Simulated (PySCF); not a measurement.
## A series of tetrahedral complexes of V(II)

All values are computed with PySCF: state-averaged CASSCF of the d shell with SC-NEVPT2, spin-free X2C, triple-zeta basis on the metal and double-zeta on the ligands, mean-field spin-orbit coupling; model geometries with bond lengths from ionic radii.

```
    complex  point group  M–L / Å  L–M–L / °  solvent
    [VI4]2-           Td     2.73        109    water
[V(NCH)4]2+           Td     2.09        109     none
   [VBr4]2-           Td     2.53        109    water
[V(H2O)4]2+          D2d     2.03        109     none
```

Rank by 10Dq at CASSCF level, lowest first.
A. [V(NCH)4]2+
B. [VI4]2-
C. [V(H2O)4]2+
D. [VBr4]2-

B (2391 cm⁻¹), D (2810 cm⁻¹), C (5233 cm⁻¹), A (5554 cm⁻¹).

Rank by the spin-orbit constant ζ, lowest first.
A. [V(H2O)4]2+
B. [V(NCH)4]2+
C. [VBr4]2-
D. [VI4]2-

D (113 cm⁻¹), C (135 cm⁻¹), B (157 cm⁻¹), A (162 cm⁻¹).

What are the ground states and moments?


```
    complex  shell  ground state (NEVPT2)  total orbital splitting (CASSCF fit) / cm⁻¹  μeff(300 K) / μB
    [VI4]2-     d3                    4T1                                         2391              4.05
[V(NCH)4]2+     d3                    4T1                                         5554              3.71
   [VBr4]2-     d3                    4T1                                         2810              3.87
[V(H2O)4]2+     d3          4E (from 4T1)                                         7615              3.76
```

In [V(H2O)4]2+ the symmetry is lower than cubic, so the total splitting isn't 10Dq alone: it holds the effect of the lower symmetry too.

The tetrahedral shape is imposed. Real complexes may take another, with another ground state.

Timing: 4 timed runs behind this (inputs of 5 to 13 atoms) took 8.8 to 79 s of wall time each, on one thread of Arm Neoverse N1 or Arm Neoverse V1. The hosts were shared, so the times are rough.
